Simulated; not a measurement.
Basis-set series for C2H2F4O (`FCOC(F)(F)F`). Total charge 0; spin multiplicity 1. The structure was optimised at the PBE0-D4/def2-TZVP level. It is one conformer, not always the lowest.

```
functional       basis  functions  energy (Eh)  HOMO (eV)  LUMO (eV)
   PBE0-D4  def2-TZVPP        245   -551.72337     -10.35       1.58
   PBE0-D4  def2-QZVPP        459   -551.75123     -10.40       0.93
   ωB97M-V  def2-TZVPP        245   -552.12672     -12.80       3.10
   ωB97M-V  def2-QZVPP        459   -552.15309     -12.85       2.05
```

Task: Give the rows for def2-SVP. (Estimate.)

Result: Computed: 
| functional | basis | functions | energy (Eh) | HOMO (eV) | LUMO (eV) |
| --- | --- | --- | --- | --- | --- |
| PBE0-D4 | def2-SVP | 108 | -551.06180 | -10.20 | 2.12 |
| ωB97M-V | def2-SVP | 108 | -551.45120 | -12.63 | 3.81 |

Positive LUMOs are unbound and depend on the basis.

Wall times of runs on this molecule (9 atoms): PBE0-D4/def2-SVP single point, 1.1 s; PBE0-D4/def2-TZVP vibrational analysis, 2.3 min. They ran on 4 threads of Arm Neoverse V1. The hosts were shared with other jobs. The program was a development build.
